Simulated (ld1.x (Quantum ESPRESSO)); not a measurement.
## PBE TM dataset for At, scalar-relativistic all-electron reference.

- Element: astatine (At)
- Generator: ld1.x (Quantum ESPRESSO) 7.5
- Type: norm-conserving Troullier–Martins (Kleinman–Bylander form)
- Functional: PBE
- Relativity: scalar-relativistic
- Frozen core: [Xe] 4f14
- Valence charge: 17
- Reference configuration: 5d10 6s2 6p5
- Partial waves: 6p (bound): rc 2.25 bohr; 5d (bound): rc 1.85 bohr; 6s (bound): rc 1.75 bohr
- Local potential: the s channel
- Core correction: Bessel-smoothed model core, default radius (core density twice the valence density)

Poles of the logarithmic derivatives, all-electron (AE) and pseudo (PS). s: poles at -0.2 (AE) and -0.3 (PS) Ry. p: poles at 1.8 (AE) and 1.7 (PS) Ry. d: poles at -2.8, 4.9 (AE) and -2.8 (PS) Ry. Test radius 2.46 bohr.

- Cutoffs needed: 60 Ry and 100 Ry (the cutoffs (Ry, on a coarse ladder) from which the occupation-weighted sum of valence levels, in a spherical-Bessel basis at the reference potential, stays within 10 and 1 mRy of its value at 400 Ry)
- Ghost test: no extra level below or beside the all-electron valence levels (p, d, s, f tested) (spherical-Bessel basis up to 400 Ry, 20 bohr box)
- Largest excitation error: -251 meV (all-electron minus pseudo) for 5d9 6s2 6p5, out of 7 test configurations

The calculation behind this took 1.9 s (wall time) on one thread (processor not recorded).
